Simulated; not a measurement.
Results of a calculation; reference values are marked as such.
Question: All-electron atom: Bh+ in [Rn] 5f14 6d4 7s2. Code: a radial shooting solver on a logarithmic mesh with Libxc functionals. Model: Dirac Kohn-Sham, BLYP, spin-unpolarised, spherical densities, point nucleus; open shells fill j = l - 1/2 first.

Spin-orbit splittings of the eigenvalues, e(l+1/2) - e(l-1/2), with zeta = 2 splitting/(2l+1) and mean radii in bohr:

| shell | occ. | splitting (eV) | zeta (eV) | <r> j=l-1/2 | <r> j=l+1/2 |
|---|---|---|---|---|---|
| 2p | 6 | 8422 | 5615 | 0.03450 | 0.04706 |
| 3p | 6 | 2016 | 1344 | 0.1073 | 0.1297 |
| 3d | 10 | 362.2 | 144.9 | 0.1108 | 0.1171 |
| 4p | 6 | 563.6 | 375.7 | 0.2445 | 0.2860 |
| 4d | 10 | 94.83 | 37.93 | 0.2781 | 0.2894 |
| 4f | 14 | 27.33 | 7.810 | 0.2696 | 0.2749 |
| 5p | 6 | 155.1 | 103.4 | 0.5076 | 0.5920 |
| 5d | 10 | ? | ? | 0.6346 | 0.6615 |
| 5f | 14 | 4.080 | 1.166 | 0.8223 | 0.8447 |
| 6p | 6 | 27.79 | 18.52 | 1.146 | 1.402 |
| 6d | 4 | 1.792 | 0.7169 | 2.001 | 2.155 |
| 7p | 0 | 2.395 | 1.596 | 3.355 | 4.159 |

Estimate the 5d splitting.

Answer: 22.34 eV (zeta = 8.938 eV).

Cost: the calculation behind this took 0.34 s on one thread of Arm Neoverse N1. The host was shared with other jobs, which can slow a run.
